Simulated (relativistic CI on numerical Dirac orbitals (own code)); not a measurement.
## What each ingredient does to the levels of Ra42+

Base calculation: Dirac-Coulomb-Breit CI, KLI orbitals optimised for each configuration, model QED (radiative potential, 1s self-energy scaled to tabulated hydrogen-like ionisation energies), unscaled Slater integrals.

Configurations in the expansion (outside the closed core [Ar] 3d10): 4s2 4p6 4d10, 4s2 4p6 4d9 4f, 4s2 4p5 4d10 4f, 4s 4p6 4d10 4f, 4s2 4p6 4d9 5s, 4s2 4p6 4d9 5p, 4s2 4p6 4d9 5d, 4s2 4p5 4d10 5s, 4p6 4d10 4f2, 4p6 4d9 4f3, 4p5 4d10 4f3, 4p6 4d9 4f2 5s, 4p6 4d9 4f2 5p, 4p6 4d9 4f2 5d. Double excitations out of closed p, d and f shells are left out; levels of such configurations are missing from the list, as are those of other unlisted configurations, and high levels can miss mixing partners. These lack a partner that the ground configuration has and come out too high: 4s2 4p5 4d10 5s.

The lowest level and the first level of each name with at least 55 % of one term (blank where a level has no safe partner in the second run):

| Level | Base (eV) | Shift (eV) |
| --- | --- | --- |
| 4s2 4p6 4d10 1S_0 | 0.000 | 0.000 |
| 4s2 4p6 4d9 4f 3P°_0 | 258.857 | -2.170 |
| 4s2 4p6 4d9 4f 3P°_1 | 262.777 | -6.090 |
| 4s2 4p6 4d9 4f 3H°_5 | 268.047 | -4.322 |
| 4s2 4p6 4d9 4f 3F°_3 | 272.521 |  |
| 4s2 4p6 4d9 4f 3H°_6 | 277.324 | -13.599 |
| 4s2 4p6 4d9 4f 3F°_4 | 283.835 | -15.126 |
| 4s2 4p6 4d9 4f 3G°_5 | 286.139 |  |
| 4s2 4p6 4d9 4f 3D°_1 | 293.048 | -24.439 |
| 4s2 4p6 4d9 4f 3H°_4 | 309.413 |  |
| 4s2 4p6 4d9 4f 3G°_3 | 318.756 | -45.466 |
| 4s2 4p6 4d9 4f 1P°_1 | 360.299 | -31.023 |
| 4s2 4p5 4d10 4f 3D_1 | 549.851 | -56.607 |
| 4s2 4p5 4d10 4f 3D_2 | 555.720 | -62.476 |

At this charge energies of transitions that change n are usually good to better than 1 %, and those within a shell (Δn = 0) to a few per cent.

Question: One thing was changed in a second run, which moved the levels as shown. Which?
A. configuration mixing switched off
B. QED terms removed
C. non-relativistic limit
D. Breit term removed
E. one mean potential for all configurations

Answer: C. Non-relativistic limit. Without relativity the fine structure collapses and s electrons lose their extra binding.

LS names give the leading component of a level, which can be under half, so a name can repeat, a term be missing and a line seem to break the LS rules.

Cost: of two timed runs behind this, the shorter took 2 s of wall time and the longer 3.1 s, on one thread of Arm Neoverse N1. The hosts were shared with other jobs.
